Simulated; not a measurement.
Species: H$_{4}$AlOSi, SMILES `[OH][Al-][SiH3]` (charge -1, multiplicity 1).

### Question
Give a relaxed geometry from PBE0-D3(BJ)/def2-TZVPD run with an electronic-structure code.

### Answer
One answer among several that fit: the end point of this relaxation (other conformers can exist; outside a Z-matrix the atoms follow the SMILES, hydrogens last).
Z-matrix (Å, degrees):
```
Si
H 1 1.5187
H 1 1.5187 2 100.18
H 1 1.5259 2 100.39 3 -102.73
Al 1 2.7122 2 115.49 3 126.01
O 5 1.7765 1 95.84 2 119.50
H 6 0.9586 5 115.64 1 0.33
```
